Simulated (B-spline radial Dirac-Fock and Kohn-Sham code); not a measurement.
**Binding energies of Ds at several levels of theory**

System: atomic darmstadtium in the configuration [Rn] 5f14 6d9 7p1 (not the ground configuration).

The density-functional columns are spherical, spin-unpolarised Dirac-Kohn-Sham results without Breit or QED terms: −ε is minus the orbital energy of the initial state and ΔSCF the difference of two total energies. The reference in the last column comes from multi-electron Dirac-Fock with separately optimised hole states, Breit and Lamb-shift corrections added in first order. All numbers are from an atomic code on a B-spline grid, in eV; a selection of levels is shown. The Kohn-Sham columns are given as differences from the reference. For the 1s level of heavy atoms much of the gap between ΔSCF and the reference is the Breit and QED part, -1414.3 eV here; for other levels the error of the functional can be larger.

```tsv
level	LDA −ε − DF	LDA ΔSCF − DF	Dirac-Fock
K	+375.7	+1447.7	181689.0
L1	-166.3	+44.2	36823.1
L2	-38.8	+250.0	35748.5
L3	-157.0	+31.2	26093.1
M1	-137.1	-75.8	9900.7
M2	-99.2	-30.9	9395.8
M3	-111.4	-59.3	7055.8
M4	-84.2	-19.7	6287.6
M5	-90.2	-30.3	5881.8
N1	-84.7	-59.9	2837.2
N2	-69.8	-44.4	2594.3
N3	-68.7	-47.7	1928.1
N4	-51.9	-30.1	1553.5
N5	-51.6	-30.8	1443.5
N6	-28.9	-5.9	950.1
N7	-29.6	-7.1	918.8
O1	-36.3	-24.6	732.9
O2	-29.5	-17.9	625.0
O3	-33.0	-23.0	440.3
O4	-22.4	-12.8	281.8
O6	-6.6	+1.5	66.82
O7	-6.7	+1.3	61.54
P1	-12.1	-5.6	131.8
P2	-8.7	-2.4	93.19
P3	-8.1	-2.6	55.90
P4,5	-2.4	+2.0	10.50
Q2,3	-1.3	+1.1	3.74
```

Values without a named source are computed, but for edge energies of neutral atoms, which are taken from tables.
